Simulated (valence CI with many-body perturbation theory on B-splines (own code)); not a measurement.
E1 line list for Rn72+

Method: valence CI with perturbative core correlation (CI+MBPT): four valence electrons over a frozen Dirac-Fock core [Ne], a basis of 11 s, 11 p, 9 d, 7 f, 5 g, 2 h, 1 i functions for each j, with the one-electron correlation potential Σ1 (screened to all orders), the two-electron term Σ2, the three-electron term Σ3, Breit, model QED; selected single and double excitations, second order for the rest (own B-spline code, finite nucleus).

The last digits are not significant, and no measured levels were compared; by estimate large intervals hold to a few tenths of a per cent, small ones and those within an open d or f shell to about a per cent.

Lines 1 to 50 of 259 in falling wavelength, among levels below 2264.5 eV, chosen from the strongest by gf and those to the six lowest levels. Wavelengths and rates use the calculated energies. Electric multipoles are in the length gauge, E1 and E2 with the static RPA response of the core. Weak lines are less certain than strong ones. Lines between different terms over intervals too small for the method are left out, as are lines whose strength nearly cancels. The highest levels of a list are the least certain.

Levels are named by their leading jj configuration (3d3/2^4 stands for four electrons in 3d with j = 3/2), which in mixed levels can hold well under half, so a name can repeat and another be missing. Letters in brackets count levels of one name in rising energy.

```csv
λ vac (Å),Upper,Lower,A (s⁻¹),log gf,Branch %
78.80,(3s 3p1/2 3d3/2^2) J=3,(3s^2 3d3/2^2) J=2,8.63e+09,-1.25,0.1
70.92,(3s 3p1/2^2 3d3/2) J=2,(3s^2 3p1/2 3d3/2) J=1,1.12e+10,-1.37,13.4
69.55,(3s 3p1/2 3p3/2 3d5/2) J=4 [a],(3s^2 3p3/2 3d5/2) J=4,4.56e+09,-1.53,11.4
68.43,(3s 3p1/2 3p3/2 3d3/2) J=4,(3s^2 3p3/2 3d3/2) J=3,1.56e+10,-1.01,25.6
66.07,(3p1/2^2 3p3/2 3d3/2) J=3,(3s 3p1/2 3p3/2 3d3/2) J=2 [d],1.16e+10,-1.27,0.4
63.58,(3s 3p1/2 3p3/2 3d5/2) J=4 [b],(3s^2 3p3/2 3d5/2) J=3,1.03e+10,-1.25,1.1
60.16,(3s 3p1/2 3p3/2 3d5/2) J=5,(3s^2 3p3/2 3d5/2) J=4,3.21e+10,-0.72,99.7
60.00,(3s 3p1/2^2 3p3/2) J=2,(3s^2 3p1/2 3p3/2) J=2,1.96e+10,-1.28,44.4
59.66,(3s 3p1/2 3p3/2^2) J=3,(3s^2 3p3/2^2) J=2,2.32e+10,-1.06,1.7
59.55,(3s 3p1/2 3p3/2 3d3/2) J=2 [c],(3s^2 3p3/2 3d3/2) J=1,1.16e+10,-1.51,0.1
59.34,(3s 3p1/2 3p3/2 3d3/2) J=1 [c],(3s^2 3p3/2 3d3/2) J=1,2.18e+10,-1.46,0.2
58.62,(3s 3p1/2 3p3/2 3d5/2) J=4 [c],(3s^2 3p3/2 3d5/2) J=3,2.13e+10,-1.01,0.5
57.68,(3s 3p1/2^2 3d5/2) J=3,(3s^2 3p1/2 3d5/2) J=3,2.68e+10,-1.03,4.9
57.65,(3s 3p1/2 3p3/2 3d5/2) J=3 [b],(3s^2 3p3/2 3d5/2) J=2,2.84e+10,-1.00,1.8
57.36,(3s 3p1/2 3p3/2 3d5/2) J=1 [c],(3s^2 3p3/2 3d5/2) J=1,2.96e+10,-1.36,1.3
57.20,(3s 3p1/2 3p3/2 3d3/2) J=3 [c],(3s^2 3p3/2 3d3/2) J=3,3.21e+10,-0.96,0.3
57.07,(3s 3p1/2^2 3d5/2) J=3,(3s^2 3p1/2 3d5/2) J=2,4.31e+10,-0.83,7.8
57.01,(3s 3p1/2^2 3p3/2) J=2,(3s^2 3p1/2 3p3/2) J=1,2.46e+10,-1.22,55.6
56.97,(3s 3p1/2 3p3/2 3d5/2) J=2 [c],(3s^2 3p3/2 3d5/2) J=1,2.04e+10,-1.30,0.6
56.87,(3p1/2^2 3p3/2 3d3/2) J=0,(3s 3p1/2 3p3/2 3d3/2) J=1 [b],6.37e+10,-1.51,3.3
56.35,(3p1/2^2 3p3/2 3d3/2) J=1,(3s 3p1/2 3p3/2 3d3/2) J=1 [c],3.32e+10,-1.32,1.0
56.21,(3p1/2^2 3p3/2 3d3/2) J=3,(3s 3p1/2 3p3/2 3d3/2) J=3 [c],3.23e+10,-0.97,1.2
55.61,(3s 3p1/2^2 3d3/2) J=1,(3s^2 3p1/2 3d3/2) J=2,5.42e+10,-1.12,62.5
55.31,(3s 3p1/2 3p3/2 3d5/2) J=2 [b],(3s^2 3p3/2 3d5/2) J=2,2.78e+10,-1.20,1.0
55.11,(3p1/2^2 3p3/2^2) J=2,(3s 3p1/2 3p3/2^2) J=1 [a],1.87e+10,-1.37,0.5
54.58,(3p1/2^2 3p3/2^2) J=2,(3s 3p1/2 3p3/2^2) J=2 [b],2.52e+10,-1.25,0.6
54.18,(3s 3p1/2 3p3/2 3d5/2) J=2 [d],(3s^2 3p3/2 3d5/2) J=1,2.45e+10,-1.27,0.2
53.75,(3s 3p1/2 3p3/2 3d5/2) J=3 [d],(3s^2 3p3/2 3d5/2) J=3,3.49e+10,-0.98,0.6
53.69,(3s 3p1/2 3p3/2 3d5/2) J=2 [c],(3s^2 3p3/2 3d5/2) J=3,2.71e+10,-1.23,0.9
53.43,(3s 3p1/2^2 3d5/2) J=2,(3s^2 3p1/2 3d5/2) J=3,6.01e+10,-0.89,10.1
53.40,(3s 3p1/2^2 3d3/2) J=2,(3s^2 3p1/2 3d3/2) J=2,4.29e+10,-1.04,51.1
53.31,(3s 3p1/2 3p3/2 3d5/2) J=4 [b],(3s^2 3p3/2 3d5/2) J=4,1.39e+10,-1.27,1.5
53.23,(3s 3p1/2 3d3/2^2) J=2,(3s 3p1/2 3p3/2 3d3/2) J=3 [b],1.77e+10,-1.42,0.4
52.91,(3s 3p1/2^2 3d5/2) J=2,(3s^2 3p1/2 3d5/2) J=2,1.52e+10,-1.50,2.6
52.41,(3s 3p1/2 3p3/2^2) J=2 [b],(3s^2 3p3/2^2) J=2,3.94e+10,-1.09,0.9
52.24,(3s 3p1/2^2 3p3/2) J=1,(3s^2 3p1/2 3p3/2) J=2,6.39e+10,-1.11,2.7
51.93,(3s 3p1/2 3p3/2^2) J=1 [a],(3s^2 3p3/2^2) J=2,3.15e+10,-1.42,0.8
51.46,(3s 3p1/2 3d3/2^2) J=3,(3s 3p1/2 3p3/2 3d3/2) J=2 [c],1.12e+10,-1.51,0.2
51.43,(3s 3p1/2^2 3d3/2) J=1,(3s 3p1/2^2 3p3/2) J=1,2.27e+10,-1.57,26.2
51.42,(3p1/2^2 3p3/2 3d3/2) J=1,(3s 3p1/2 3p3/2 3d3/2) J=2 [b],2.58e+10,-1.51,0.8
51.34,(3s 3p1/2 3p3/2 3d3/2) J=1 [d],(3s^2 3p3/2 3d3/2) J=2,3.00e+10,-1.45,0.2
51.28,(3s 3p1/2 3d3/2^2) J=3,(3s 3p1/2 3p3/2 3d3/2) J=3 [c],1.18e+10,-1.49,0.2
51.21,(3s 3p1/2 3p3/2 3d5/2) J=2 [d],(3s^2 3p3/2 3d5/2) J=3,2.13e+10,-1.38,0.2
51.13,(3s 3p1/2 3d3/2^2) J=2,(3s 3p1/2 3p3/2 3d3/2) J=2 [b],3.41e+10,-1.18,0.8
51.06,(3p1/2^2 3p3/2^2) J=0,(3s 3p1/2 3p3/2^2) J=1 [a],1.21e+11,-1.33,2.5
50.49,(3s 3p1/2 3p3/2 3d5/2) J=3 [c],(3s^2 3p3/2 3d5/2) J=4,4.93e+10,-0.88,0.8
49.96,(3s 3p1/2^2 3p3/2) J=1,(3s^2 3p1/2 3p3/2) J=1,2.37e+10,-1.57,1.0
49.93,(3p1/2^2 3p3/2 3d3/2) J=1,(3p1/2^2 3p3/2^2) J=0,2.85e+10,-1.50,0.9
49.78,(3s 3p1/2 3p3/2 3d5/2) J=4 [c],(3s^2 3p3/2 3d5/2) J=4,2.89e+10,-1.02,0.7
49.66,(3s 3p1/2 3p3/2 3d3/2) J=2 [d],(3s^2 3p3/2 3d3/2) J=3,4.96e+10,-1.04,0.3
```

Run time: the run behind this needed 3.4 min of wall time on one thread of Arm Neoverse V1. The host was shared with other jobs, which can slow a run.
